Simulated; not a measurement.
Species: neutral meitnerium. Configuration: [Rn] 5f14 6d5 7s2 7d2 (a chosen configuration; the ground configuration is not known). All-electron calculation, scalar-relativistic Kohn-Sham, r2SCAN, spin-polarised, spherical densities, finite nucleus; open shells are filled with parallel spins first (spin-orbit coupling, left out, can overturn this in heavy ions); meta-GGA in the generalised Kohn-Sham scheme; Fermi nuclear charge, rms radius 6.02 fm (estimated from 0.836 A^(1/3) + 0.57 fm). Program: a radial shooting solver on a logarithmic mesh with Libxc functionals.

Local quantities along the radius. ELF = 1/(1 + alpha^2) is the electron localisation function; alpha = (tau - tau_W)/tau_unif compares the Pauli kinetic energy density with that of the uniform gas (summed over spins). tau is taken from the large components.

```
   r/bohr * ELF (the largest magnitude, 1, reaches the edge; | marks zero)
0.0004619 |                                                      *
0.0005508 |                                                      *
0.0006515 |                                                      *
0.0007769 |                                                      *
 0.000919 |                                                      *
 0.001096 |                                                      *
 0.001296 |                                                      *
 0.001546 |                                                      *
 0.001829 |                                                      *
  0.00218 |                                                      *
 0.002579 |                                                      *
 0.003076 |                                                      *
 0.003638 |                                                      *
 0.004339 |                                                     *
 0.005132 |                                                    *
  0.00612 |                                                  *
 0.007239 |                                              *
 0.008633 |                                       *
  0.01021 |                             *
  0.01218 |                    *
   0.0144 |                 *
  0.01718 |                    *
  0.02032 |                           *
  0.02423 |                                    *
  0.02866 |                                        *
  0.03418 |                                        *
  0.04043 |                                  *
  0.04821 |                        *
  0.05703 |                  *
    0.068 |                      *
  0.08044 |                                *
  0.09592 |                                     *
   0.1135 |                                  *
   0.1353 |                      *
   0.1601 |                 *
   0.1909 |                           *
   0.2258 |                                     *
   0.2692 |                                    *
   0.3185 |                         *
   0.3798 |               *
   0.4492 |                       *
   0.5357 |                                  *
   0.6337 |                                 *
   0.7556 |                            *
   0.8939 |                        *
    1.066 |                          *
    1.261 |                            *
    1.503 |                            *
    1.779 |                          *
    2.121 |                         *
    2.509 |                       *
    2.992 |              *
    3.539 |  *
     4.22 | *
    4.992 |    *
    5.952 |       *
    7.041 |         *
    8.396 |        *
    9.932 |     *
    11.84 |  *
    14.01 |*
    16.71 *
    19.76 *
```

On this mesh the ELF has minima near r = 0.014, 0.057, 0.16, 0.38, 0.89, 4.2 bohr, which separate the shells, and maxima near 0.029 (0.74), 0.096 (0.70), 0.23 (0.68), 0.54 (0.63), 1.3 (0.53), 7.0 (0.18).

The calculation behind this took 0.36 s on one thread of AMD EPYC 7R43. The host was shared with other jobs.
